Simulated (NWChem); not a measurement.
|  | SMILES | formula | geometry optimised at |
|---|---|---|---|
| A | O=C(O)[Si@H](O)Cl | CH3ClO3Si | PBE0/def2-SVP |
| B | [SiH2]1C[SiH2]N1 | CH7NSi2 | PBE-D3(BJ)/def2-SVP |
| C | O=C([Si@H](F)Cl)O | CH2ClFO2Si | B3LYP/6-31G* (spherical d) |
| D | CC(F)=C=CCl | C4H4ClF | B3LYP/6-31G* (spherical d) |

Rank by solvation free energy in water, lowest first, as NWChem gives it at B3LYP/def2-SVP with SMD on gas-phase geometries. Flexible species stand in one conformer each, which need not be the lowest.

A (-6.5 kcal/mol), C (-4.3 kcal/mol), D (0.4 kcal/mol), B (1.7 kcal/mol)
